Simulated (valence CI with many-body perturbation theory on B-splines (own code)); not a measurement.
Es92+: electric-dipole lines

Calculated by relativistic CI+MBPT: five valence electrons over a frozen Dirac-Fock core [He], a basis of 9 s, 9 p, 8 d, 6 f, 3 g, 1 h functions for each j, with the one-electron correlation potential Σ1 (screened to all orders), the two-electron term Σ2, the three-electron term Σ3, Breit, model QED; selected single and double excitations, second order for the rest (own B-spline code, finite nucleus).

The last digits are not significant, and no measured levels were compared; by estimate large intervals hold to a few tenths of a per cent, small ones and those within an open d or f shell to about a per cent. Among the levels kept, up to 1500 cm⁻¹ of a level comes from second order outside the variational space, and about a tenth of that is noise between levels of different J, which matters for small intervals.

Lines 101 to 150 of 280 in falling wavelength, among levels below 1773.4 Ry, chosen from the strongest by gf and those to the six lowest levels. Wavelengths and rates use the calculated energies. Electric multipoles are in the length gauge, E1 and E2 with the static RPA response of the core. Weak lines are less certain than strong ones. Lines between different terms over intervals too small for the method are left out, as are lines whose strength nearly cancels. The highest levels of a list are the least certain.

Levels are named by their leading jj configuration (3d3/2^4 stands for four electrons in 3d with j = 3/2), which in mixed levels can hold well under half, so a name can repeat and another be missing. Letters in brackets count levels of one name in rising energy.

| λ vac (Å) | Upper | Lower | A (s⁻¹) | S (a.u.) |
| --- | --- | --- | --- | --- |
| 1.968 | (2s^2 2p1/2 2p3/2 3d5/2) J=5/2 [b] | (2s^2 2p1/2^2 3p3/2) J=3/2 | 2.34e+14 | 5.28e-03 |
| 1.964 | (2s 2p1/2 2p3/2^3) J=3/2 [a] | (2s^2 2p1/2 2p3/2^2) J=5/2 | 7.11e+12 | 1.06e-04 |
| 1.963 | (2s^2 2p1/2^2 4d5/2) J=5/2 | (2s^2 2p1/2^2 3p3/2) J=3/2 | 2.72e+14 | 6.09e-03 |
| 1.958 | (2s 2p1/2 2p3/2^3) J=3/2 [a] | (2s^2 2p1/2 2p3/2^2) J=3/2 | 2.01e+14 | 2.98e-03 |
| 1.951 | (2s 2p1/2 2p3/2^3) J=5/2 | (2s^2 2p1/2 2p3/2^2) J=5/2 | 1.95e+14 | 4.28e-03 |
| 1.945 | (2s 2p1/2 2p3/2^3) J=5/2 | (2s^2 2p1/2 2p3/2^2) J=3/2 | 1.33e+13 | 2.90e-04 |
| 1.942 | (2s 2p1/2 2p3/2^3) J=1/2 | (2s^2 2p1/2 2p3/2^2) J=1/2 | 1.39e+14 | 1.01e-03 |
| 1.942 | (2s 2p1/2 2p3/2^3) J=3/2 [b] | (2s^2 2p1/2 2p3/2^2) J=1/2 | 1.33e+14 | 1.92e-03 |
| 1.942 | (2p1/2^2 2p3/2^3) J=3/2 | (2s 2p1/2^2 2p3/2^2) J=3/2 | 4.13e+14 | 5.98e-03 |
| 1.941 | (2p1/2^2 2p3/2^3) J=3/2 | (2s 2p1/2^2 2p3/2^2) J=1/2 | 1.00e+14 | 1.45e-03 |
| 1.939 | (2s 2p1/2^2 2p3/2 3p3/2) J=5/2 [b] | (2s^2 2p1/2^2 3p3/2) J=3/2 | 2.84e+14 | 6.14e-03 |
| 1.939 | (2p1/2 2p3/2^4) J=1/2 | (2s 2p1/2 2p3/2^3) J=3/2 [b] | 5.57e+14 | 4.01e-03 |
| 1.939 | (2p1/2 2p3/2^4) J=1/2 | (2s 2p1/2 2p3/2^3) J=1/2 | 2.73e+14 | 1.97e-03 |
| 1.936 | (2s 2p1/2^2 2p3/2 3d3/2) J=3/2 [b] | (2s^2 2p1/2^2 3d3/2) J=3/2 | 2.78e+14 | 3.99e-03 |
| 1.936 | (2s 2p1/2^2 2p3/2 3p1/2) J=1/2 | (2s^2 2p1/2^2 3p1/2) J=1/2 | 2.87e+14 | 2.05e-03 |
| 1.935 | (2s 2p1/2^2 2p3/2 3p1/2) J=3/2 [b] | (2s^2 2p1/2^2 3p1/2) J=1/2 | 2.81e+14 | 4.02e-03 |
| 1.935 | (2s 2p3/2^4) J=1/2 | (2s^2 2p3/2^3) J=3/2 | 4.25e+14 | 3.04e-03 |
| 1.935 | (2s 2p1/2^2 2p3/2 3s) J=1/2 | (2s^2 2p1/2^2 3s) J=1/2 | 2.87e+14 | 2.05e-03 |
| 1.934 | (2s 2p1/2^2 2p3/2 3d3/2) J=5/2 [b] | (2s^2 2p1/2^2 3d3/2) J=3/2 | 4.20e+14 | 8.99e-03 |
| 1.931 | (2s 2p1/2^2 2p3/2 3p3/2) J=3/2 [b] | (2s^2 2p1/2^2 3p3/2) J=3/2 | 2.76e+14 | 3.92e-03 |
| 1.930 | (2s 2p1/2^2 2p3/2 3d3/2) J=1/2 [b] | (2s^2 2p1/2^2 3d3/2) J=3/2 | 2.78e+14 | 1.97e-03 |
| 1.930 | (2s 2p1/2^2 2p3/2 3s) J=3/2 [b] | (2s^2 2p1/2^2 3s) J=1/2 | 2.62e+14 | 3.71e-03 |
| 1.928 | (2s 2p1/2^2 2p3/2 3p3/2) J=1/2 [b] | (2s^2 2p1/2^2 3p3/2) J=3/2 | 2.40e+14 | 1.70e-03 |
| 1.924 | (2s 2p1/2^2 2p3/2^2) J=1/2 | (2s^2 2p1/2^2 2p3/2) J=3/2 | 2.19e+14 | 1.54e-03 |
| 1.924 | (2s 2p1/2^2 2p3/2^2) J=3/2 | (2s^2 2p1/2^2 2p3/2) J=3/2 | 4.25e+14 | 5.97e-03 |
| 1.915 | (2s 2p1/2 2p3/2^3) J=3/2 [b] | (2s^2 2p1/2 2p3/2^2) J=5/2 | 3.48e+14 | 4.83e-03 |
| 1.910 | (2s 2p1/2 2p3/2^3) J=1/2 | (2s^2 2p1/2 2p3/2^2) J=3/2 | 3.65e+14 | 2.51e-03 |
| 1.910 | (2s 2p1/2 2p3/2^3) J=3/2 [b] | (2s^2 2p1/2 2p3/2^2) J=3/2 | 1.88e+13 | 2.58e-04 |
| 1.893 | (2p1/2^2 2p3/2^3) J=3/2 | (2s 2p1/2^2 2p3/2^2) J=5/2 | 1.11e+14 | 1.49e-03 |
| 1.707 | (2s^2 2p1/2^2 4p1/2) J=1/2 | (2s^2 2p1/2^2 3s) J=1/2 | 3.22e+14 | 1.58e-03 |
| 1.581 | (2s^2 2p1/2^2 4d3/2) J=3/2 | (2s^2 2p1/2^2 3p1/2) J=1/2 | 3.51e+14 | 2.74e-03 |
| 1.556 | (2s^2 2p1/2^2 4p3/2) J=3/2 | (2s^2 2p1/2^2 3s) J=1/2 | 1.03e+14 | 7.69e-04 |
| 1.352 | (2s^2 2p1/2^2 3p1/2) J=1/2 | (2s 2p1/2^2 2p3/2^2) J=1/2 | 3.60e+10 | 8.77e-08 |
| 1.140 | (2s^2 2p1/2^2 3p3/2) J=3/2 | (2s 2p1/2^2 2p3/2^2) J=1/2 | 2.02e+10 | 5.91e-08 |
| 1.123 | (2s^2 2p1/2^2 3p3/2) J=3/2 | (2s 2p1/2^2 2p3/2^2) J=5/2 | 1.10e+11 | 3.07e-07 |
| 1.057 | (2s^2 2p1/2^2 3d3/2) J=3/2 | (2s^2 2p1/2 2p3/2^2) J=3/2 | 3.05e+10 | 7.10e-08 |
| 1.029 | (2s 2p1/2 2p3/2^3) J=3/2 [a] | (2s^2 2p1/2^2 2p3/2) J=3/2 | 8.40e+10 | 1.81e-07 |
| 1.016 | (2s 2p1/2 2p3/2^3) J=1/2 | (2s^2 2p1/2^2 2p3/2) J=3/2 | 3.81e+11 | 3.94e-07 |
| 1.016 | (2s 2p1/2 2p3/2^3) J=3/2 [b] | (2s^2 2p1/2^2 2p3/2) J=3/2 | 2.20e+11 | 4.54e-07 |
| 1.012 | (2s 2p3/2^4) J=1/2 | (2s^2 2p1/2 2p3/2^2) J=3/2 | 5.06e+11 | 5.17e-07 |
| 0.8308 | (2s^2 2p1/2 2p3/2 3p1/2) J=3/2 [a] | (2s 2p1/2^2 2p3/2^2) J=1/2 | 1.67e+11 | 1.89e-07 |
| 0.8257 | (2s^2 2p1/2 2p3/2 3p1/2) J=3/2 [b] | (2s 2p1/2^2 2p3/2^2) J=1/2 | 2.12e+12 | 2.35e-06 |
| 0.8217 | (2s^2 2p1/2 2p3/2 3p1/2) J=3/2 [a] | (2s 2p1/2^2 2p3/2^2) J=5/2 | 1.47e+11 | 1.61e-07 |
| 0.8212 | (2s^2 2p1/2 2p3/2 3p1/2) J=5/2 | (2s 2p1/2^2 2p3/2^2) J=5/2 | 5.26e+11 | 8.63e-07 |
| 0.8168 | (2s^2 2p1/2 2p3/2 3p1/2) J=3/2 [b] | (2s 2p1/2^2 2p3/2^2) J=5/2 | 2.73e+12 | 2.94e-06 |
| 0.8101 | (2s 2p1/2^2 2p3/2 3s) J=3/2 [a] | (2s 2p1/2^2 2p3/2^2) J=1/2 | 3.58e+14 | 3.76e-04 |
| 0.8065 | (2s^2 2p1/2 2p3/2 3s) J=3/2 [a] | (2s^2 2p1/2 2p3/2^2) J=1/2 | 2.05e+12 | 2.12e-06 |
| 0.8057 | (2s^2 2p1/2 2p3/2 3s) J=1/2 | (2s^2 2p1/2 2p3/2^2) J=1/2 | 3.67e+14 | 1.90e-04 |
| 0.8051 | (2s^2 2p1/2 2p3/2 3s) J=3/2 [b] | (2s^2 2p1/2 2p3/2^2) J=1/2 | 3.65e+14 | 3.76e-04 |
| 0.8048 | (2s 2p1/2^2 2p3/2 3s) J=1/2 | (2s 2p1/2^2 2p3/2^2) J=3/2 | 9.05e+14 | 4.66e-04 |

Run time: the calculation behind this took 3 min on one thread of Arm Neoverse V1. The host was shared with other jobs.
